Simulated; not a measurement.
Q: These are the eigenvalues of the occupied orbitals of an atom or ion with whole-number occupations (hartree). Calculated with a radial shooting solver on a logarithmic mesh with Libxc functionals: scalar-relativistic Kohn-Sham, Slater X-alpha with alpha = 0.755, spin-polarised, spherical densities, point nucleus.

1s: -5675.350
2s: -1112.155
2p: -878.2689
3s: -291.4246
3p: -228.1910
3d: -183.4357
4s: -79.69913
4p: -59.17106
4d: -42.10653
4f: -25.17694
5s: -19.42563
5p: -12.76522
5d: -6.82098
6s: -3.59907
6p: -2.05623
5f: -1.41921

Which element is it, and in what charge state? The configuration may be excited. Open shells, if any, are filled with parallel spins first.

A: Z = 103, lawrencium, charge +3: Lr3+ in [Rn] 5f14. The list shows which subshells hold electrons but not how many an open one holds; the 1s level, -5675.3 hartree, gives Z - s = 106.5 by -(Z - s)^2/2, which with screening and relativity narrows Z to a few neighbours, and the depths of the outer levels then fix element, charge and occupations together.

Time and hardware: the run behind this needed 0.6 s on one thread (processor not recorded).
